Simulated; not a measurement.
Ideal-gas functions of `F[Si]O[SiH3]` at 600 K and 1 bar, from a frequency run at PBE0-D4/def2-TZVP.

Molar mass 94.19 g/mol, point group Cs (symmetry number 1), electronic degeneracy 1, moments of inertia 42.815, 198.909, 235.779 u Å². Harmonic wavenumbers (cm⁻¹, unscaled): 23, 69, 125, 365, 603, 725, 729, 821, 952, 957, 968, 1077, 2240, 2244, 2251.

Use S(trans) = R[1.5 ln M + 2.5 ln T − 1.1517]; rotational temperatures θ = 24.2544 K / I; S(rot) = R[ln(√π/σ · √(T³/θAθBθC)) + 1.5]; for each mode x = 1.438777 ν̃/T, S = R[x/(eˣ − 1) − ln(1 − e⁻ˣ)] and H = RT x/(eˣ − 1); 1 cm⁻¹ = 0.0119627 kJ/mol; R = 8.31446 J/(mol·K).

Problem. By hand: the entropy, in J/(mol·K).

Solution. Translation 180.1. Rotation: θ = 0.5665, 0.1219, 0.1029 K, giving 117.6. Vibration, mode by mode: 32.41, 23.28, 18.36, 9.68, 5.94, 4.69, 4.65, 3.91, 3.05, 3.02, 2.96, 2.41, 0.25, 0.25, 0.24, in all 115.1. Electronic 0.0. Sum 412.8 J/(mol·K).

Problem. By hand: H − E and G − E in kJ/mol, counted from the electronic energy.

Solution. Zero-point energy ½ × 14149 × 0.0119627 = 84.6; thermal vibration 29.6; translation, rotation and pV give 4 RT = 20.0. H − E = 134.2 kJ/mol, and G − E = 134.2 − 600 × 412.8/1000 = -113.5 kJ/mol.

Vibration gives 28 % of the entropy, 74.1 J/(mol·K) of it from the modes under 150 cm⁻¹: soft modes count most, and the harmonic formula is weakest for them. The sum counts one conformer and one mirror image; others add a mixing term.

Wall-clock times of runs on this molecule (7 atoms): PBE0-D4/def2-TZVP vibrational analysis, 80 s; PBE0-D4/def2-TZVP relaxation, 84 s. They ran on 2 threads (processor not recorded). The program was a development build.
